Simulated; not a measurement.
Values are calculated unless marked as measured or tabulated.
Cm11+, configuration [Hg] 5f3 6p2. Level of theory: non-relativistic Kohn-Sham, LDA (Slater exchange, Perdew-Wang correlation), spin-unpolarised, spherical densities, point nucleus; relativity is left out, which matters for an element this heavy (a radial shooting solver on a logarithmic mesh with Libxc functionals).

Normalised radial functions P(r) = r R(r), r in bohr:

```
   r/bohr * 5f, o 6p (the largest magnitude, 1.12, reaches the edge; | marks zero, & curves that meet)
0.0009274                             &
 0.001237                             &
  0.00165                             &
   0.0022                             &
 0.002911                             &
 0.003883                             &
 0.005179                             *o
 0.006908                             *o
 0.009213                             * o
  0.01229                             * o
  0.01639                             *  o
  0.02186                             *   o
  0.02916                             *    o
  0.03889                             *    o
  0.05145                             |* o
  0.06862                            o|  *
  0.09153                       o     |    *
   0.1221                      o      |        *
   0.1628                           o |            *
   0.2172                             |      o       *
   0.2896                             |         o*
   0.3863                             &
   0.5152               *o            |
   0.6872    *             o          |
   0.9166  *                          |     o
    1.213         *                   |                      o
    1.617                   *         |                      o
    2.157                          *  |          o
    2.877                            *|  o
    3.838                             &
```

5f: eigenvalue -177.86 eV, 1 radial node at r = 0.389 bohr, <r> = 0.945 bohr, 90 % of the charge inside 1.41 bohr. 6p: eigenvalue -164.99 eV, 4 radial nodes at r = 0.0627, 0.172, 0.386, 0.838 bohr, <r> = 1.44 bohr, 90 % of the charge inside 2.01 bohr.

Cost: the run behind this took 0.13 s of wall time on one thread (processor not recorded).
